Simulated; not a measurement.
Neutral actinium inside a hard spherical wall (all orbitals vanish at R), configuration held at [Rn] 6d1 7s2 and not refilled when levels cross. Method: scalar-relativistic Kohn-Sham, LDA (Slater exchange, Perdew-Wang correlation), spin-unpolarised, spherical densities, point nucleus; computed with a radial shooting solver on a logarithmic mesh with Libxc functionals. Eigenvalues in eV, with the zero of energy where the potential of the charges vanishes at infinity; a dash marks a level that is unbound or too diffuse for the functional's potential to be trusted. A positive occupied level is held by the wall or, in an anion where self-interaction has pushed it up, behind a barrier. The pressure on the wall is -dE/dV.

[
 {"R (bohr)": "free", "E (hartree)": "-25690.8124", "kinetic (hartree)": "29843.217", "e(6s)": "-40.830", "e(6p)": "-20.251", "e(7s)": "-4.086", "e(6d)": "-2.373", "e(7p, empty)": "-1.250", "e(7d, empty)": "-", "pressure (GPa)": "0"},
 {"R (bohr)": "15", "E (hartree)": "-25690.8124", "kinetic (hartree)": "29843.217", "e(6s)": "-40.826", "e(6p)": "-20.247", "e(7s)": "-4.083", "e(6d)": "-2.370", "e(7p, empty)": "-1.232", "e(7d, empty)": "1.098", "pressure (GPa)": "0.000276"},
 {"R (bohr)": "12", "E (hartree)": "-25690.8119", "kinetic (hartree)": "29843.223", "e(6s)": "-40.783", "e(6p)": "-20.206", "e(7s)": "-4.052", "e(6d)": "-2.334", "e(7p, empty)": "-1.125", "e(7d, empty)": "1.891", "pressure (GPa)": "0.00838"},
 {"R (bohr)": "6", "E (hartree)": "-25690.6421", "kinetic (hartree)": "29844.099", "e(6s)": "-37.816", "e(6p)": "-17.431", "e(7s)": "-0.612", "e(6d)": "0.529", "e(7p, empty)": "5.022", "e(7d, empty)": "15.574", "pressure (GPa)": "10.9"},
 {"R (bohr)": "3.5", "E (hartree)": "-25687.8411", "kinetic (hartree)": "29855.615", "e(6s)": "-24.892", "e(6p)": "-4.530", "e(7s)": "31.382", "e(6d)": "19.196", "e(7p, empty)": "49.460", "e(7d, empty)": "78.247", "pressure (GPa)": "802"},
 {"R (bohr)": "2.5", "E (hartree)": "-25676.2391", "kinetic (hartree)": "29896.946", "e(6s)": "2.532", "e(6p)": "29.496", "e(7s)": "121.92", "e(6d)": "68.930", "e(7p, empty)": "157.70", "e(7d, empty)": "207.85", "pressure (GPa)": "9830"},
 {"R (bohr)": "1.5", "E (hartree)": "-25562.3514", "kinetic (hartree)": "30247.683", "e(6s)": "220.54", "e(6p)": "294.99", "e(7s)": "674.33", "e(6d)": "390.19", "e(7p, empty)": "764.30", "e(7d, empty)": "859.64", "pressure (GPa)": "358000"}
]

Time and hardware: 7 timed runs behind this needed 0.18 to 0.2 s of wall time each (median 0.19 s), on one thread (processor not recorded).
